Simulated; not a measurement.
Redistribution: SiH(CH3)(OH)(SiH3) + CH8O4Si2 → CH8O2Si2 + CH8O3Si2

Species: SiH(CH3)(OH)(SiH3), singlet; CH8O4Si2 `C[SiH](O)[Si](O)(O)O`, singlet; CH8O2Si2 `C[SiH](O)[SiH2]O`, singlet; CH8O3Si2 `C[SiH](O)[SiH](O)O`, singlet. The partners trade H for OH; both sit on Si, so the bond types are kept.

Shapes, held fixed at every level: PBE0-D4/def2-TZVP. Flexible molecules stand in one conformer, not always the lowest. Programs: an electronic-structure code. Electronic energies: no zero-point or thermal term.

| level | kind | ΔE (kJ/mol) | less CCSD(T)/CBS estimate |
| --- | --- | --- | --- |
| r2SCAN-D4/def2-TZVPP | meta-GGA | +46.4 | +3.3 |
| B3LYP-D4/def2-TZVPP | global hybrid | +42.7 | -0.4 |
| PBE0-D4/def2-TZVPP | global hybrid | +44.8 | +1.7 |
| B2PLYP/def2-TZVPP | double hybrid | +41.6 | -1.5 |
| MP2/def2-TZVPP | perturbation theory | +42.5 | -0.6 |
| CCSD/def2-TZVPP | coupled cluster or CI | +44.3 | +1.2 |
| CCSD(T)/CBS estimate | coupled cluster or CI | +43.1 | 0.0 |

The highest level, CCSD(T)/CBS estimate, gives ΔE = +43.1 kJ/mol; the levels span +41.6 to +46.4. The column of differences is taken from that level and isn't an error. No measured value is set beside it here. The CBS estimate extrapolates MP2 from def2-TZVPP and def2-QZVPP and adds CCSD(T) − MP2 in the triple-zeta set, cores frozen.

Time and hardware: 21 of the runs behind this (inputs of 12 to 15 atoms) took 2.3 s to 4.4 min of wall time each (median 4.6 s), on 2 to 4 threads of AMD EPYC 7R13 or Arm Neoverse V2 (where recorded), plus one NVIDIA H100 GPU for 10 of the runs. Some hosts and some GPUs were shared, so the times are rough. The program was a development build.
